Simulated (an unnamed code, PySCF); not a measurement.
Complex: GeH4 (SMILES [GeH4]) (first 5 atoms) with CH4S (SMILES CS); geometry from B3LYP-D3(BJ)/def2-TZVP, rigid monomers moved along the line of their centres of mass till Ge1···S7 is 3.37 Å.
(charge 0, multiplicity 1):
```xyz
11

Ge     0.000     0.134     0.162
H     -1.524     0.285     0.226
H      0.418    -1.236     0.716
H      0.681     1.245     0.973
H      0.460     0.232    -1.305
C      1.075    -0.257     3.620
S     -0.736    -0.185     3.437
H      1.545    -0.656     2.724
H      1.406     0.770     3.762
H      1.361    -0.843     4.491
H     -0.937    -1.499     3.251
```

Monomers are frozen at their geometry in the pair; levels with a basis set take the counterpoise correction.

Correlated levels freeze the cores. Filled d and f shells under p-block atoms count as core. CBS(a, b) extrapolates the correlation energy as X⁻³ and adds the Hartree–Fock energy of set b.

The values were computed with the unnamed code with Gaussian orbitals; PySCF for the dispersion terms. Values without a source in brackets are computed.

PBE/def2-TZVPPD gives 3.2 kJ/mol for the interaction energy.

Task: Predict the shift from PBE, with its sign, for: PBE-D3(BJ)/def2-TZVPPD, r2SCAN/def2-TZVPPD, PBE0/def2-TZVPPD, wB97M-V/def2-TZVPPD, MP2/CBS(def2-SVPD, def2-TZVPPD), MP2/CBS(def2-SVPD, def2-TZVPPD) + ΔCCSD(T)/def2-SVPD.

Result: PBE-D3(BJ)/def2-TZVPPD -8.4; r2SCAN/def2-TZVPPD -4.0; PBE0/def2-TZVPPD -0.5; wB97M-V/def2-TZVPPD -8.1; MP2/CBS(def2-SVPD, def2-TZVPPD) -7.1; MP2/CBS(def2-SVPD, def2-TZVPPD) + ΔCCSD(T)/def2-SVPD -5.8 kJ/mol. 0 of 6 lie above PBE; the widest gap is to PBE-D3(BJ)/def2-TZVPPD.
